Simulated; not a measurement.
Results of a calculation; reference values are marked as such.
Valence configurations of the neptunium ion Np2+ (all share [Rn]). Code: a radial shooting solver on a logarithmic mesh with Libxc functionals. Model: Dirac Kohn-Sham, BLYP, spin-unpolarised, spherical densities, finite nucleus; open shells are shared between the two j in proportion to 2j + 1; Fermi nuclear charge, rms radius 5.7436 fm. Energies are relative to 5f5; eigenvalues in eV.

[
 {"valence": "5f5", "E (eV)": "0.000", "e(5f5/2)": "-14.567", "e(5f7/2)": "-13.670", "e(6d3/2)": "-", "e(6d5/2)": "-", "e(7p1/2)": "-"},
 {"valence": "5f4 7p1", "E (eV)": "6.071", "e(5f5/2)": "-20.463", "e(5f7/2)": "-19.471", "e(6d3/2)": "-", "e(6d5/2)": "-", "e(7p1/2)": "-12.644"},
 {"valence": "5f4 7s1", "E (eV)": "1.027", "e(5f5/2)": "-19.213", "e(5f7/2)": "-18.225", "e(6d3/2)": "-", "e(6d5/2)": "-", "e(7p1/2)": "-"},
 {"valence": "5f4.5 6d0.5", "E (eV)": "0.696", "e(5f5/2)": "-16.094", "e(5f7/2)": "-15.156", "e(6d3/2)": "-14.083", "e(6d5/2)": "-13.427", "e(7p1/2)": "-"},
 {"valence": "5f4 6d1", "E (eV)": "1.883", "e(5f5/2)": "-17.722", "e(5f7/2)": "-16.743", "e(6d3/2)": "-14.691", "e(6d5/2)": "-13.989", "e(7p1/2)": "-"},
 {"valence": "5f4.5 7s0.5", "E (eV)": "0.118", "e(5f5/2)": "-16.793", "e(5f7/2)": "-15.850", "e(6d3/2)": "-", "e(6d5/2)": "-", "e(7p1/2)": "-"},
 {"valence": "5f3 7s2", "E (eV)": "5.555", "e(5f5/2)": "-24.513", "e(5f7/2)": "-23.434", "e(6d3/2)": "-", "e(6d5/2)": "-", "e(7p1/2)": "-"},
 {"valence": "5f4 6d0.5 7s0.5", "E (eV)": "1.419", "e(5f5/2)": "-18.456", "e(5f7/2)": "-17.472", "e(6d3/2)": "-15.197", "e(6d5/2)": "-14.474", "e(7p1/2)": "-"},
 {"valence": "5f3 7p2", "E (eV)": "16.763", "e(5f5/2)": "-26.967", "e(5f7/2)": "-25.881", "e(6d3/2)": "-", "e(6d5/2)": "-", "e(7p1/2)": "-14.286"},
 {"valence": "5f2 6d1 7p2", "E (eV)": "24.883", "e(5f5/2)": "-30.880", "e(5f7/2)": "-29.715", "e(6d3/2)": "-21.425", "e(6d5/2)": "-20.368", "e(7p1/2)": "-14.728"}
]

NIST lists [Rn] 5f5 as the ground configuration; this level of theory agrees among the configurations tried. The energies are those of spherical spin-averaged densities, not of single terms.

Cost: 10 timed runs behind this needed 0.24 to 0.28 s of wall time each (median 0.27 s), on one thread (processor not recorded).
